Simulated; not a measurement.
Reactions of CH₇ClO₃Si₂, SMILES `O[SiH](O)C[SiH](O)Cl`.

Computed with an electronic-structure code on PBE0-D4/def2-TZVP structures; ΔE is electronic, products minus reactants. CBS: MP2 limit from def2 TZ/QZ plus the TZ coupled-cluster correction, frozen cores. This one scheme is used for every species. One conformer a species, not always the lowest.

```
                                                                           reaction  HF/CBS(def2) (kJ/mol)
                  `O[SiH](O)C[SiH](O)Cl` + `CNC` → `CN(C)[SiH](O)O` + `C[SiH](O)Cl`                    -52
                                  `O[SiH](O)C[SiH](O)Cl` → `C[SiH](O)Cl` + `O[Si]O`                    147
                     `O[SiH](O)C[SiH](O)Cl` + HCl → `O[Si@H](Cl)C[Si@H](O)Cl` + H₂O                     19
                           `O[SiH](O)C[SiH](O)Cl` + H₂ → `O[SiH](O)C[SiH2]Cl` + H₂O                     87
  `O[SiH](O)C[SiH](O)Cl` + `N[SiH](Cl)Cl` → `O[SiH](O)N[SiH](Cl)Cl` + `C[SiH](O)Cl`                    -66
      `O[SiH](O)C[SiH](O)Cl` + `N[SiH](O)O` → `O[SiH](O)N[SiH](O)Cl` + `C[SiH](O)O`                    -68
`O[SiH](O)C[SiH](O)Cl` + `N[SiH](O)Cl` → `O[Si@@H](Cl)N[Si@@H](O)Cl` + `C[SiH](O)O`                    -62
```

Q: Give the CCSD(T)/CBS values in the same order. (Best estimate.)

A: the program gave: -35, 170, 15, 100, -44, -48, -41 kJ/mol.

Largest T1 diagnostic: 0.015, for `O[Si]O`.

Wall times of runs on species here (2 to 15 atoms): PBE0-D4/def2-TZVP relaxation (17 runs), 0.15 to 84 s each on 2 threads, plus one NVIDIA H100 GPU for 7 of the runs; PBE0-D4/def2-TZVP vibrational analysis (10 runs), 0.15 s to 2.5 min each on 2 threads. The processor was AMD EPYC 7R13 (where recorded). Some hosts and some GPUs were shared, so the times are rough. The program was a development build.
